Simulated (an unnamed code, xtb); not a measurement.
C4H3F3N2: which of two isomers lies lower

Structure a: `FC(F)(F)c1cn[nH]c1`, a singlet. Structure b: `FC(F)(F)c1ncc[nH]1`, a singlet. Both are isolated molecules in the gas phase, relaxed with r2SCAN-D4/def2-SVP.

**Question.** Which of the two would you expect CCSD(T)/def2-SVP + ΔMP2/def2-TZVPP electronic energies to favour?

**Answer.** Structure b; the calculation gives E(b) − E(a) = −0.392 eV.

How the difference moves with the method:

```tsv
level	geometry	E(b) − E(a) (eV)	departure from the last row (eV)	job, with rough time for the two
GFN2-xTB	GFN2-xTB	−0.344	+0.047	optimisation
HF/STO-3G	GFN2-xTB	−0.265	+0.127	single point, 0.64 s
r2SCAN-D4/def2-SVP//GFN2-xTB	GFN2-xTB	−0.415	−0.024	single point, 6.9 s
r2SCAN-D4/def2-SVP	r2SCAN-D4/def2-SVP	−0.412	−0.020	optimisation, 40 s
HF/def2-SVP	r2SCAN-D4/def2-SVP	−0.492	−0.100	part of the CCSD(T) run
MP2/def2-SVP	r2SCAN-D4/def2-SVP	−0.419	−0.027	part of the CCSD(T) run
CCSD(T)/def2-SVP	r2SCAN-D4/def2-SVP	−0.411	−0.020	single point
CCSD(T)/def2-SVP + ΔMP2/def2-TZVPP	r2SCAN-D4/def2-SVP	−0.392		single point, 2.8 min
```

As drawn, b has 2 C∷N in place of 1 C∷C, 1 N∷N (∷ is an aromatic bond).

The levels shown agree on the order. The largest departure from CCSD(T)/def2-SVP + ΔMP2/def2-TZVPP is that of HF/STO-3G, 0.127 eV. The last row adds to CCSD(T) the change of the MP2 difference between the two basis sets, here +0.020 eV.

With thermal terms from frequencies at re-optimised GFN2-xTB minima (ideal gas, soft modes damped towards free rotors, one conformer each, 298.15 K, 1 atm): the zero-point term adds −0.002 eV; ΔH is −0.394 and ΔG −0.378 eV.

The correlated steps freeze 9 core orbitals. Run with the unnamed code, xtb 6.7.1; the last row on 4 threads of Arm Neoverse N1 on a shared host.

Wall time of the runs with 12 atoms in the input: unnamed code (10 runs), 0.32 to 71 s each. They ran on 4 threads of Arm Neoverse N1. The times give a sense of scale. The machines were shared with other jobs. The unnamed code was a development build.
